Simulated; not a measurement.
The numbers below are computed, except where a source is named.
Correlation energies from several functionals, in hartree. Species: Am62+ [Ar] 3d10 4s2 4p3; Ra+ [Rn] 7s1; Mn [Ar] 3d5 4s2; Tc+ [Kr] 4d5 5s1; P3+ [Ne] 3s2. Code: a radial shooting solver on a logarithmic mesh with Libxc functionals. Model: non-relativistic Kohn-Sham, LDA (Slater exchange, Perdew-Wang correlation), spin-polarised, spherical densities, point nucleus. Every spin shell is full or empty, so the densities are truly spherical. Functionals are evaluated on that one density, not self-consistently.

functional    Am62+      Ra+        Mn      Tc+       P3+
PW92        -4.3274  -9.1480   -2.0528  -3.8805   -1.0000
Wigner      -1.7720  -4.6799   -1.2148  -2.0916  -0.62903
Chachiyo    -4.2956  -9.0515   -2.0125  -3.8233  -0.98282
PBEsol      -2.2141  -6.0448   -1.2048  -2.4075  -0.52374
LYP         -1.8803  -4.7332   -1.0860  -2.0319  -0.51035
P86         -2.5628  -6.0774   -1.1910  -2.3992  -0.50672
PW91        -2.2104  -5.7962   -1.1370  -2.2940  -0.49081
AM05        -4.0282  -8.6322   -1.8798  -3.6057  -0.90083
OP (B88)    -1.8213  -4.6432   -1.0375  -1.9625  -0.49158
revTPSS     -1.9262  -5.4446   -1.0682  -2.1406  -0.45729
SCAN        -1.9533  -5.4419   -1.0591  -2.1188  -0.44735
r2SCAN      -1.9616  -5.4624   -1.0672  -2.1356  -0.45140
B95         -2.8803  -6.7370   -1.2338  -2.5566  -0.53646
Tao-Mo      -1.8482  -5.2862  -0.98199  -2.0337  -0.40128

Cost: 5 timed runs behind this took 0.12 to 0.32 s of wall time each (median 0.16 s), on one thread (processor not recorded).
